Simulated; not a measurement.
The gradient vanishes at this geometry of FH5O2Si2 (drawn as O[SiH2][Si@H](O)F) (point group C1).

```xyz
10

O     -0.6318     1.3339     1.0041
Si     0.7553     0.8424     0.2295
Si     0.0297    -1.2118    -0.6582
O     -1.6045    -1.1507    -0.6647
F      0.5532    -2.3974     0.2834
H     -0.6169     2.1575     1.4939
H      1.8967     0.7315     1.1809
H      1.1550     1.8180    -0.8260
H      0.4639    -1.5582    -2.0295
H     -2.0008    -0.5652    -0.0133
```
Charge 0, spin multiplicity 1.

Question: Minimum or saddle, according to PBE0/def2-TZVP, restricted?

Answer: Minimum. Modes (cm⁻¹): 43, 100, 156, 218, 275, 334, 379, 422, 514, 714, 763, 779, 836, 843, 853, 914, 946, 957, 970, 2192, 2203, 2257, 3878, 3914.
